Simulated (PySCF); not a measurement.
Work out the structure from these simulated measurements.

Formula: C3H11InS.

| Property | Result |
| --- | --- |
| UV, first state | lowest singlet excitation: 5.30 eV (234 nm, f = 0.025) [TDDFT PBE0/def2-SVPD] |
| NMR, other nuclei | isotropic shieldings of nuclei other than C and H, by class: 679 (1 S) ppm [GIAO KT2/pcSseg-1 (def2-TZVP on In)] |
| Rotational structure | rotational constants A, B, C: 2.120, 1.353, 1.345 GHz [PBE0-D3(BJ)/def2-SVP] |
| 13C NMR | chemical shifts (computed TMS as zero) by class: -4.9 (3 C) ppm [GIAO KT2/pcSseg-1 (def2-TZVP on In)] |
| Dipole | 2.20 D [PBE0/def2-SVPD] |
| Triplet | lowest triplet excitation (Tamm–Dancoff): 5.16 eV [TDA PBE0/def2-SVPD] |
| UV, strongest line | among the 10 lowest singlet transitions: S9 at 6.62 eV (187 nm, f = 0.124) [TDDFT PBE0/def2-SVPD] |

The electronic properties come from PySCF, for the isolated species, density fitting. Levels stand in brackets. Geometry: PBE0-D3(BJ)/def2-SVP; no solvent, vibrations or thermal averaging. Atoms past krypton carry effective core potentials; spin–orbit coupling is left out. NMR classes are plain means over equivalent atoms (diastereotopic ones count apart unless rotation or inversion swaps them), as if these changed places fast.

**Question.** What is the compound? Reason from the data.

**Answer.** 3 carbons fall into 1 class: carbon bonded to In and 3 H (-4.9 ppm, 3 C, up to 3.9 ppm apart in this geometry). The other shieldings belong to: 679 ppm, sulfur bonded to In and 2 H. The optimised geometry has point group Cs and is an asymmetric top. Structure: In(H2S)Me3 (`[CH3][In]([CH3])([CH3])<-[SH2]`). The assignments are read from this structure; whether some other isomer fits the data as well wasn't checked. NMR values of atoms bound to In lack the spin–orbit term that these neighbours bring.

Wall-clock times with 16 atoms in the input: KT2/pcSseg-1 In:def2-TZVP NMR shielding, 2.2 min; PBE0-D3(BJ)/def2-SVP geometry optimisation, 5 min; TDDFT PBE0/def2-SVPD, 5.9 min. They ran on one thread of Intel Xeon at 2.5 GHz. This isn't a like-for-like benchmark. The hosts were shared, so the times are rough.
